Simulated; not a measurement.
`CCOBCl` + `[CH3][Al]([CH3])[OH]` → `[CH3][Al]([CH3])[O]BCl` + `CCO`  (ligand exchange at a B–O bond)

Gas-phase electronic energies from the program, PBE0-D4/def2-TZVP geometries. CCSD(T)/CBS adds triple-zeta CCSD(T) − MP2 to the extrapolated MP2 energy (def2 sets, frozen cores). Functionals use def2-TZVPP. B3LYP here is the variant with VWN-RPA as its local correlation; programs differ in this. Each species was taken in one conformer, which may not be the lowest. Close contacts that the SMILES don't draw, and that count in the energies: Cl···Al 2.55 Å in `[CH3][Al]([CH3])[O]BCl`.

`CCOBCl`:

Cartesian coordinates in Å:
```
C 0.146 -1.335 -0.754
C 0.413 0.140 -0.590
O -0.675 0.762 0.086
B -0.534 1.296 1.300
Cl -1.941 2.023 2.061
H 0.954 -1.800 -1.324
H -0.792 -1.500 -1.286
H 0.083 -1.830 0.218
H 0.500 0.629 -1.563
H 1.341 0.315 -0.035
H 0.507 1.301 1.888
```

`[CH3][Al]([CH3])[OH]`:

Z-matrix (Å, degrees):
```
C
Al 1 1.945
H 1 1.095 2 111.5
H 1 1.095 2 111.0 3 -118.4
H 1 1.092 2 111.9 3 121.2
C 2 1.954 1 124.1 3 52.1
O 2 1.705 1 115.8 3 -127.1
H 6 1.094 2 111.9 1 27.5
H 6 1.096 2 110.5 1 -91.2
H 6 1.094 2 112.7 1 149.3
H 7 0.955 2 123.0 1 -179.6
```

`[CH3][Al]([CH3])[O]BCl`:

Cartesian coordinates in Å:
```
C 0.473 -1.842 0.607
Al -0.161 -0.105 0.009
C -1.034 0.283 -1.683
O -0.506 1.072 1.329
B 0.516 1.873 1.399
Cl 1.845 1.467 0.144
H 1.058 -2.345 -0.168
H -0.368 -2.501 0.849
H 1.096 -1.767 1.502
H -1.130 1.357 -1.861
H -0.487 -0.149 -2.526
H -2.044 -0.142 -1.708
H 0.743 2.799 2.109
```

`CCO`:

Cartesian coordinates in Å:
```
C 0.029 -0.146 -0.901
C -0.285 0.370 0.486
O 0.067 -0.544 1.505
H -0.301 0.564 -1.663
H -0.468 -1.102 -1.078
H 1.106 -0.293 -1.032
H -1.360 0.529 0.596
H 0.202 1.342 0.649
H 1.009 -0.721 1.437
```

**Question.** Is it downhill or uphill in electronic energy at CCSD(T)/CBS, and by how much? (An estimate is asked.)

**Answer.** The program gave: Downhill: ΔE = -4.0 kcal/mol.

**Question.** What do these levels give: r2SCAN-D4, PBE0-D4, ωB97X-V, ωB97M-V, B2PLYP, r2SCAN, B3LYP, MP2/def2-TZVPP, CCSD(T)/def2-TZVPP, SCS-MP2/def2-QZVPP, HF/CBS(def2), MP2/CBS(def2)? (Estimate.)

**Answer.** The calculation gave: r2SCAN-D4 -4.5, PBE0-D4 -4.6, ωB97X-V -3.7, ωB97M-V -4.3, B2PLYP -2.0, r2SCAN -4.3, B3LYP -1.1, MP2/def2-TZVPP -3.6, CCSD(T)/def2-TZVPP -3.6, SCS-MP2/def2-QZVPP -3.3, HF/CBS(def2) -0.9, MP2/CBS(def2) -4.0 kcal/mol.

Largest T1 diagnostic among the species: 0.012.

The D4 term adds −1.7 kcal/mol with B3LYP and −0.9 kcal/mol with PBE0; it sums over pairs of atoms, weighted by their polarisabilities, and B3LYP, whose exchange is more repulsive, gets the larger term. In def2-TZVPP, CCSD(T) changes the Hartree–Fock value by −2.8 kcal/mol (the triples alone add −0.7 kcal/mol) and MP2 changes it by −2.8 kcal/mol.

Wall-clock times of runs on species here (9 to 13 atoms): PBE0-D4/def2-TZVPP single point (4 runs), 1.4 to 6.5 s each on 2 to 4 threads, plus one NVIDIA H100 GPU for one of the runs; wB97X-V/def2-TZVPP single point (4 runs), 3.1 to 18 s each on 2 to 4 threads, plus one NVIDIA H100 GPU for one of the runs; B97M-V/def2-TZVPP single point (3 runs), 3.2 to 21 s each on 2 to 4 threads; MP2/def2-QZVPP single point (4 runs), 3.3 to 44 s each on 2 to 4 threads, plus one NVIDIA H100 GPU for one of the runs; CCSD(T)/def2-TZVPP single point (4 runs), 4.3 s to 3.5 min each on 2 to 4 threads, plus one NVIDIA H100 GPU for one of the runs; PBE0-D4/def2-TZVP vibrational analysis (3 runs), 63 s to 4.7 min each on 2 to 4 threads. They ran on AMD EPYC 7R13 or Intel Xeon Platinum 8581C (where recorded). Some hosts and some GPUs were shared, and the program was a development build.
